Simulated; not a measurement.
Reactions of FH₅O₄Si₂, SMILES `O[SiH](F)[Si](O)(O)O`.

Computed with an electronic-structure code on PBE0-D4/def2-TZVP structures; ΔE is electronic, products minus reactants. CBS: MP2 limit from def2 TZ/QZ plus the TZ coupled-cluster correction, frozen cores. This one scheme is used for every species. Elements past krypton have def2 core potentials. For I outer-core shells are correlated without core-valence functions, which leaves a few kJ/mol of doubt a bond. One conformer a species, not always the lowest.

```csv
reaction,CCSD/CBS(def2) (kcal/mol),CCSD(T)/CBS(def2) (kcal/mol)
`O[SiH](F)[Si](O)(O)O` + H₂ → `O[SiH](O)O` + `O[SiH2]F`,-11.2,-9.8
`O[SiH](F)[Si](O)(O)O` + `F[SiH2]I` → `O[Si](O)(O)F` + `O[SiH](F)[SiH2]I`,-11.2,-11.1
`O[SiH](F)[Si](O)(O)O` + `F[SiH2]O[SiH2]Cl` → `O[Si](O)(O)O[SiH2]F` + `O[SiH](F)[SiH2]Cl`,-6.2,-6.1
`O[SiH](F)[Si](O)(O)O` + HCl → `O[SiH](Cl)[Si](O)(O)O` + H–F,9.5,8.9
`O[SiH](F)[Si](O)(O)O` + CH₃SH → `CS[SiH](O)F` + `O[SiH](O)O`,-21.3,-21.4
`O[SiH](F)[Si](O)(O)O` → `O[SiH](O)O[SiH](O)F`,-40.1,-39.2
`O[SiH](F)[Si](O)(O)O` + H₂O → `O[Si](O)(O)O` + `O[SiH2]F`,-34.3,-33.3
`O[SiH](F)[Si](O)(O)O` + `C=CS` → `C=CS[Si](O)(O)O` + `O[SiH2]F`,-19.6,-20.1
`O[SiH](F)[Si](O)(O)O` + `CN[SiH2]Cl` → `CN([SiH2]Cl)[SiH](O)F` + `O[SiH](O)O`,-23.4,-23.4
`O[SiH](F)[Si](O)(O)O` + `N[SiH](O)Cl` → `O[Si@H](F)N[Si@H](O)Cl` + `O[SiH](O)O`,-26.9,-26.6
```

Largest T1 diagnostic: 0.012, for `O[SiH](F)[Si](O)(O)O`.

Wall times of runs on species here (2 to 14 atoms): PBE0-D4/def2-TZVP relaxation (24 runs), 0.15 s to 3.6 min each on 2 to 4 threads, plus one NVIDIA H100 GPU for 7 of the runs; PBE0-D4/def2-TZVP vibrational analysis (16 runs), 0.15 s to 6.1 min each on 2 to 4 threads. They ran on various AMD EPYC, Arm Neoverse and Intel Xeon processors (where recorded). Some hosts and some GPUs were shared, and the program was a development build.
